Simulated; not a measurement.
U, 92 electrons, occupied as [Rn] 5f3 6d1 7s2.

Calculated with a radial shooting solver on a logarithmic mesh with Libxc functionals: scalar-relativistic Kohn-Sham, r2SCAN, spin-unpolarised, spherical densities, finite nucleus; meta-GGA in the generalised Kohn-Sham scheme; Fermi nuclear charge, rms radius 5.8571 fm.

Energy parts (eV):
total: -760957.65
kinetic: 893727.26
electron-nucleus: -1925092.47
Hartree: 283251.96
exchange-correlation: -12844.40

Orbitals (lengths in bohr, moments of r in powers of bohr; r(max) is where P^2 peaks):
orbital  occ.  eigenvalue (eV)    r(max)   <1/r>
1s          2        -116051.0  0.008129   122.6
2s          2        -21736.61   0.04830   28.91
2p          6        -18068.16   0.04127   24.15
3s          2        -5503.380    0.1366   10.67
3p          6        -4481.132    0.1394   9.328
3d         10        -3589.324    0.1141   8.645
4s          2        -1411.232    0.3044   4.649
4p          6        -1076.044    0.3251   4.097
4d         10        -736.0357    0.3283   3.698
4f         14        -376.2390    0.2861   3.351
5s          2        -314.6079    0.6344   2.085
5p          6        -211.3109    0.7037   1.803
5d         10        -100.9946    0.7956   1.497
5f          3          -3.1120     1.060  0.9104
6s          2         -48.9906     1.355  0.8902
6p          6         -24.0709     1.614  0.7095
6d          1          -2.2384     2.389  0.4011
7s          2          -4.3282     3.546  0.3034

The highest occupied level is 6d at -2.238 eV. The density falls to 0.001 e/bohr^3 at r = 5.41 bohr. Summed over all electrons, <r^2> = 105.6 bohr^2, which gives a Langevin (diamagnetic) susceptibility term of -83.6 x 10^-6 cm^3/mol. The electron density at the nucleus is 6.763e+06 e/bohr^3 (large components only).

Run on one thread of a shared host, so times are rough (Arm Neoverse N1): 0.2 s of CPU time, 0.2 s wall, 10 iterations on 2440 mesh points.
